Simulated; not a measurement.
Task: Charge is removed step by step from the 7p level of neutral oganesson, starting from [Rn] 5f14 6d10 7s2 7p6. Level of theory: scalar-relativistic Kohn-Sham, LDA (Slater exchange, Perdew-Wang correlation), spin-unpolarised, spherical densities, finite nucleus; Fermi nuclear charge, rms radius 6.14 fm (estimated from 0.836 A^(1/3) + 0.57 fm) (a radial shooting solver on a logarithmic mesh with Libxc functionals). At the starting occupation the eigenvalue is -7.312 eV. Estimate the energy to remove one whole electron from this level, the eigenvalue at the end, and how far E(n) bends from a straight line.

Result: Delta-SCF 11.056 eV; final eigenvalue -14.955 eV; the deviation from the straight line is -0.955 eV at 0.5 electron removed, the largest on the grid computed. Slater's transition state (half an electron removed) gives 11.031 eV. Integrating minus the eigenvalue over the occupation (Janak's theorem) gives 11.065 eV. In this scalar-relativistic scheme the density is built from large components alone, so the theorem holds only approximately. The mean slope of the eigenvalue, de/dn, is 7.64 eV per electron.

Timing: 9 timed runs behind this needed 0.2 to 0.23 s of wall time each (median 0.21 s), on one thread (processor not recorded).
